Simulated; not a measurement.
Starting geometry of a relaxation: C2H8Ga2 (intended: SMILES C[CH]([GaH2])[GaH2]), H6 moved onto Ga4.

```xyz
12

C     -1.5191    -0.5968     0.6210
C     -0.4839    -0.3984    -0.4261
Ga     1.1624    -1.5014     0.1607
Ga     0.1118     1.4300    -0.5873
H     -1.2982    -1.4570     1.3122
H     -1.3666     1.4514    -1.1445
H     -1.5867     0.2891     1.2851
H     -0.8069    -0.7969    -1.4023
H      2.3941    -1.4619    -0.7761
H      1.6319    -0.8691     1.6484
H      1.5559     1.5581    -1.3806
H      0.2054     2.3526     0.6896
```
Charge 0, spin multiplicity 1.

Level of theory: PBE0/def2-TZVP, restricted.

After 20 energy evaluations the energy has fallen by 124.8 kcal/mol and it rearranges. Against the start: Newly counted as bonds: Ga3–Ga4 (3.20 → 2.61 Å), Ga3–H11 (3.45 → 1.75 Å). The end point (Cs): minimum.

Final geometry:
```xyz
12

C     -1.3000    -0.7980     0.9227
C     -0.6456    -0.5697    -0.2238
Ga     1.4996    -0.5235    -0.0689
Ga    -0.0908     1.4775    -0.5802
H     -2.1588    -1.4648     0.9864
H     -0.5291     1.7594    -2.0497
H     -1.0013    -0.3222     1.8534
H     -1.0125    -1.0875    -1.1083
H      2.0024    -1.4276    -1.2355
H      1.9421    -0.5209     1.4266
H      1.6268     1.1350    -0.6176
H     -0.3328     2.3420     0.6951
```

Another start of this set ends 28.7 kcal/mol lower at this level (bonds 1 C–C, 1 C–Ga, 5 C–H, 1 Ga–Ga, 3 Ga–H; Cs). Bonds are judged by distance (1.2 times the sum of covalent radii, 1.32 for bridging hydrogen, 1.5 where pieces are held stiffly; atoms across a flat four-ring of two O, N, S or halogen bridges, and doubly bridged s-block atoms, are not joined).
